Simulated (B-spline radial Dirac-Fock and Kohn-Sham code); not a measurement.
Magnetic form factor of the 5f shell of Lr¹⁵⁺

System: Lr¹⁵⁺, configuration [Xe] 4f14 5d10 5f8 6s2.

Method: configuration-average Dirac-Fock orbitals. Computed with a B-spline atomic structure program. ⟨j_K⟩ is the integral of the 5f radial density with the spherical Bessel function j_K(4πsr), s = sin θ/λ.

Hund's rules give S = 3, L = 3, J = 6 for 5f8, so g = 1.500, and the dipole approximation is F = ⟨j0⟩ + C₂⟨j2⟩ with C₂ = (2 − g)/g = 0.333.

```
s (Å⁻¹)     ⟨j0⟩     ⟨j2⟩    ⟨j4⟩    ⟨j6⟩  F (dipole)
      0   1.0000   0.0000  0.0000  0.0000      1.0000
   0.05   0.9864   0.0054  0.0000  0.0000      0.9882
    0.1   0.9467   0.0211  0.0002  0.0000      0.9537
   0.15   0.8838   0.0454  0.0008  0.0000      0.8989
    0.2   0.8020   0.0758  0.0025  0.0000      0.8273
   0.25   0.7070   0.1094  0.0056  0.0002      0.7434
    0.3   0.6045   0.1430  0.0106  0.0005      0.6522
   0.35   0.5003   0.1740  0.0178  0.0011      0.5583
    0.4   0.3995   0.1998  0.0271  0.0022      0.4661
   0.45   0.3063   0.2189  0.0383  0.0039      0.3793
    0.5   0.2236   0.2305  0.0508  0.0063      0.3004
    0.6   0.0955   0.2310  0.0772  0.0139      0.1725
    0.7   0.0175   0.2068  0.1008  0.0248      0.0865
    0.8  -0.0189   0.1678  0.1171  0.0380      0.0370
    0.9  -0.0268   0.1239  0.1240  0.0514      0.0145
      1  -0.0184   0.0828  0.1217  0.0634      0.0092
    1.1  -0.0032   0.0489  0.1121  0.0724      0.0131
    1.2   0.0126   0.0238  0.0976  0.0776      0.0205
    1.4   0.0344  -0.0020  0.0637  0.0770      0.0337
    1.6   0.0400  -0.0057  0.0337  0.0655      0.0382
```

Radial moments of the shell: ⟨r²⟩ = 0.7414, ⟨r⁴⟩ = 0.8439, ⟨r⁶⟩ = 1.362 in powers of bohr.
